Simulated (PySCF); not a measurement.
# AtBr from Hartree–Fock to correlated methods

State: singlet, closed shell. Set-up: PySCF, spin-free X2C with a Gaussian nucleus, basis sets At x2c-TZVPPall, Br x2c-TZVPPall. De refers to At + Br in their high-spin ground configurations, without counterpoise correction. A positive dipole means At(−)Br(+).

```csv
Level,Re (Å),ωe (cm⁻¹),De (eV),μ (D),"CPU s a point (SCF and correlation, without the integrals)"
RHF,2.557,259,0.65,-1.60,1.8
RHF-MP2,2.545,255,2.11,n/a,2.8
RHF-SCS-MP2,2.561,248,1.97,n/a,n/a
RHF-CCSD,2.565,246,1.78,n/a,n/a
RHF-CCSD(T),2.575,239,1.94,n/a,37
LDA,2.540,248,2.97,-1.17,2.4
PBE,2.580,234,2.36,-1.25,3.2
PW91,2.580,234,2.39,-1.25,2.2
r²SCAN,2.563,243,2.17,-1.29,3.8
r²SCANh,2.555,247,2.09,-1.30,5.9
PBE0,2.552,249,2.14,-1.31,9.1
MN15,2.551,245,1.91,-1.38,5.9
CAM-B3LYP,2.561,248,1.92,-1.42,20
```

**Question.** Which functional lies closest to RHF-CCSD(T) in De, which farthest, and by how much do they differ from it?

**Answer.** Closest is CAM-B3LYP (-1.4 pm in Re, +3.8 % in ωe, -0.02 eV in De against RHF-CCSD(T) in the same basis), farthest LDA (-3.5 pm in Re, +3.8 % in ωe, +1.03 eV in De). CCSD(T) converges more slowly with the basis than the functionals do and binds too weakly in this one, so the order can change at the basis-set limit.

**Question.** What does the step from GGA to meta-GGA do here, going from PBE to r²SCAN?

**Answer.** r²SCAN less PBE: -1.7 pm in Re, +3.8 % in ωe, -0.19 eV in De. 

**Question.** What does second-order correlation do here, going from RHF to RHF-MP2?

**Answer.** RHF-MP2 less RHF: -1.2 pm in Re, -1.5 % in ωe, +1.46 eV in De. Correlation nearly always deepens the well. The bond shortens, as in weak, metallic or heavy-atom bonds, where dispersion and the correlation of outer-core electrons pull the atoms together.

Correlated steps freeze 43 core orbitals. Spin–orbit coupling is left out, which matters for elements this heavy, above all for dissociation energies. Where the molecule has an RHF reference, its open-shell atoms are computed with UHF.

The whole job (state search and all levels along the bond) took about 11 min on 2 threads of Intel Xeon Platinum 8488C (shared host), peak memory 6.2 GiB.
